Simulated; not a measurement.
## Molecular dynamics of CH4BF3O

Input file:

```yaml
crystal:
  periodic: [false, false, false]
  atoms:
    - { symbol: B, position_ang: [-0.2823, 1.1826, 0.6215] }
    - { symbol: O, position_ang: [0.2458, 0.1577, -0.689] }
    - { symbol: C, position_ang: [0.6631, -1.1525, -0.3605] }
    - { symbol: F, position_ang: [0.1027, 2.4167, 0.4877] }
    - { symbol: F, position_ang: [-0.298, 0.5698, 1.7733] }
    - { symbol: H, position_ang: [-1.009, 0.3234, -0.8269] }
    - { symbol: F, position_ang: [-1.7639, 0.9673, -0.1412] }
    - { symbol: H, position_ang: [1.6916, -1.1167, -0.0001] }
    - { symbol: H, position_ang: [0.0302, -1.5999, 0.408] }
    - { symbol: H, position_ang: [0.6199, -1.7484, -1.2728] }
magnetization:
  spin_polarized: true
basis:
  gaussian: { orbitals: STO-3G }
hamiltonian:
  xc: pbe
  dispersion: d4
md:
  timestep: 0.5
  n_steps: 150
  ensemble: nve
  temperature: 1000.0
  initial_velocities: maxwell_boltzmann
  seed: 730109
```

Launched with:

```bash
$ dft run input.yaml --threads 1 --pin off --max-ram 2048MiB --backend cpu --events-out ev --progress --plain --runs-dir out
```

It starts from a rough guess of a transition structure, not a stationary point.

Output, in part (step lines, the closing report, with atoms numbered from 0):

```
md step     0: t =     0.00 fs  T =  1000.0 K  F+E_penalty+E_count = -11799.53738264 eV  E_kin = 1.034080 eV  conserved = -11798.50330265 eV  (25 SCF iters)
[... lines left out ...]
Total energy: -11799.05028855 eV, -433.6071004206 hartree
Atom 0 at    -0.626644     1.280005     0.673873 Å, force    -1.852921     0.910832    -1.366201 eV/Å
Atom 1 at     0.184740    -0.022471    -0.882255 Å, force     2.344174    -0.850815     3.522302 eV/Å
Atom 2 at     1.055069    -1.178581    -0.340701 Å, force    -0.337319    -0.787664     0.431283 eV/Å
Atom 3 at     0.262107     2.286367     0.431432 Å, force    -0.528846    -0.539074    -0.115769 eV/Å
Atom 4 at    -0.463634     0.541566     1.779181 Å, force     0.176890    -0.540258     0.172403 eV/Å
Atom 5 at     0.058432    -0.283756    -1.834950 Å, force    -0.321533    -0.618920    -1.833454 eV/Å
Atom 6 at    -1.899410     1.282652     0.062272 Å, force     2.156370     0.095373     0.882939 eV/Å
Atom 7 at     2.023314    -1.463452    -0.826452 Å, force    -0.219209     0.933730    -1.038967 eV/Å
Atom 8 at     1.433610    -1.070479     0.733622 Å, force    -1.327072     0.797547    -0.839086 eV/Å
Atom 9 at     0.480127    -2.153090    -0.379562 Å, force    -0.090535     0.599250     0.184550 eV/Å
Dipole moment:     0.251009    -0.432772    -0.330681 e Å
```

The steps, from the saved trajectory:

```csv
time (fs),T (K),potential energy less start (eV),conserved less start (meV/atom)
0,1000,0.000,0.00
2.5,935,0.071,0.40
5,999,0.004,0.34
7.5,1037,-0.037,0.12
10,885,0.121,0.19
12.5,669,0.345,0.33
15,492,0.530,0.51
17.5,803,0.203,-0.06
20,735,0.278,0.47
22.5,900,0.104,0.08
25,530,0.491,0.56
27.5,751,0.258,-0.03
30,477,0.548,0.72
32.5,850,0.154,-0.09
35,602,0.417,0.53
37.5,841,0.166,0.11
40,615,0.403,0.46
42.5,709,0.300,-0.01
45,568,0.451,0.45
47.5,783,0.228,0.33
50,887,0.118,0.12
52.5,784,0.225,0.15
55,629,0.386,0.31
57.5,545,0.475,0.44
60,749,0.260,-0.01
62.5,563,0.456,0.43
65,663,0.350,0.21
67.5,547,0.473,0.47
70,824,0.181,-0.02
72.5,541,0.480,0.53
75,531,0.487,0.19
```

All steps were run. The conserved energy stayed within 0.73 meV per atom of its start (net change 0.19 meV per atom), so the integration is sound. A run of 0.075 ps of so small a system gives no equilibrium averages. The orbitals were unrestricted but ended closed-shell. Limits of this set-up: minimal basis.

The planned step would form B1–F7, O2–H6 and break B1–O2, H6–F7. These pairs go: B1–F7 1.68 → 1.41 Å, O2–H6 1.27 → 1.00 Å, B1–O2 1.75 → 2.19 Å, H6–F7 1.21 → 3.14 Å. In the last frame they stand as after the step (other bonds may differ from the relaxed reactants and products). It ends as BF3 + CH4O. Pairs count as bonded within 1.25 times the sum of covalent radii (0.12 Å more for H–H).

Last frame:

```xyz
10
Properties=species:S:1:pos:R:3
B -0.627 1.280 0.674
O 0.185 -0.022 -0.882
C 1.055 -1.179 -0.341
F 0.262 2.286 0.431
F -0.464 0.542 1.779
H 0.058 -0.284 -1.835
F -1.899 1.283 0.062
H 2.023 -1.464 -0.827
H 1.434 -1.071 0.734
H 0.480 -2.153 -0.380
```

Time of the run: 6.5 min on 1 thread of Arm Neoverse V2, with other jobs on the host, peak memory 0.11 GiB.
